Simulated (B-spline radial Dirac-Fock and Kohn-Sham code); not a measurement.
# Widths and yields of inner-shell holes in Md²⁺

System: mendelevium as Md²⁺, configuration [Rn] 5f13, inside a Watson sphere of charge -2 and radius 3 Å (a model of the Madelung potential; inside it an electron's potential energy is raised by 9.6 eV).

Method: independent-particle radiative and Coulomb Auger rates from relativistic LDA hole-state orbitals, with Dirac-Fock energies. Computed with a radial atomic solver.

Partial widths are in eV. Coster-Kronig decay leaves a hole in the same principal shell; its rates are the weakest part of the model, often 1.5 to 2.5 times too large and more for N holes. Holes without an open Auger channel, or with an unreliable SCF state, are not listed.

```tsv
hole	radiative	Auger	Coster-Kronig	total	fluorescence yield	lifetime (fs)
K (1s)	132	2.47	0	134	0.982	0.00491
L1 (2s)	4.00	2.38	11.3	17.7	0.226	0.0373
L2 (2p1/2)	6.75	3.16	2.64	12.6	0.538	0.0524
L3 (2p3/2)	5.53	5.10	0	10.6	0.520	0.0619
M1 (3s)	0.209	1.88	18.5	20.6	0.0102	0.0320
M2 (3p1/2)	0.217	1.97	14.7	16.9	0.0129	0.0390
M3 (3p3/2)	0.245	2.99	9.12	12.4	0.0198	0.0533
M4 (3d3/2)	0.342	4.16	0.492	4.99	0.0686	0.132
M5 (3d5/2)	0.312	4.50	0	4.81	0.0649	0.137
N1 (4s)	0.0147	0.628	15.6	16.3	0.000902	0.0405
N2 (4p1/2)	0.0173	0.672	11.8	12.5	0.00139	0.0527
N3 (4p3/2)	0.0115	0.782	8.73	9.53	0.00120	0.0691
N4 (4d3/2)	0.00825	0.932	5.36	6.30	0.00131	0.104
N5 (4d5/2)	0.00641	1.07	5.90	6.97	0.000920	0.0944
```
